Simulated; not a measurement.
Input (PBE/def2-TZVPD):

Input:
```yaml
crystal:
  periodic: [false, false, false]
  atoms:
    - {symbol: Hg, position_ang: [-0.45273570, 0.36504735, -0.34978052]}
    - {symbol: Cl, position_ang: [2.01499099, -0.60960969, -0.14605582]}
    - {symbol: Cl, position_ang: [0.11552998, -1.10826018, 1.79208180]}
basis:
  gaussian:
    orbitals: def2-TZVPD
hamiltonian:
  xc: {name: PBE}
magnetization: {spin_polarized: true, initial_magnetization: 2}
output: {forces: true}
```

Output:

```
Functional definition: PBE
integrals: 0.07 GiB planned
950 factors; their error is unknown
mean field: 0.54 GiB planned
mean field evaluation 1: about -29210.4849 eV, gradient 1.9e1 eV
mean field evaluation 2: about -29196.9358 eV, gradient 5.0e1 eV
mean field evaluation 4: about -29212.6322 eV, gradient 3.6e0 eV
mean field evaluation 8: about -29212.6667 eV, gradient 6.2e-2 eV
mean field evaluation 16: about -29212.6667 eV, gradient 3.7e-5 eV
mean field evaluation 32: about -29210.7749 eV, gradient 9.7e-2 eV
mean field evaluation 64: about -29210.7002 eV, gradient 1.5e0 eV
mean field -29212.66669625 eV, -1073.5457000306 hartree, gradient 3.7e-5 eV, S^2 2.003644; 10 other end points of the search recorded, 0 dependent functions left out
the calculation of the forces begins
reference -29212.66675745 eV, -1073.5457022798 hartree; 28, 26 occupied and 110, 112 virtual orbitals, 950 factors
Total energy: -29212.66675745 eV, -1073.5457022798 hartree
Atom 0 at    -0.452736     0.365047    -0.349781 Å, force     0.033109    -0.026696     0.025580 eV/Å
Atom 1 at     2.014991    -0.609610    -0.146056 Å, force    -0.047260     0.005287     0.018541 eV/Å
Atom 2 at     0.115530    -1.108260     1.792082 Å, force     0.014151     0.021409    -0.044120 eV/Å
Dipole moment:    -0.402175     0.324280    -0.310718 e Å
```

The spin state was set by rule; other spins were not relaxed.
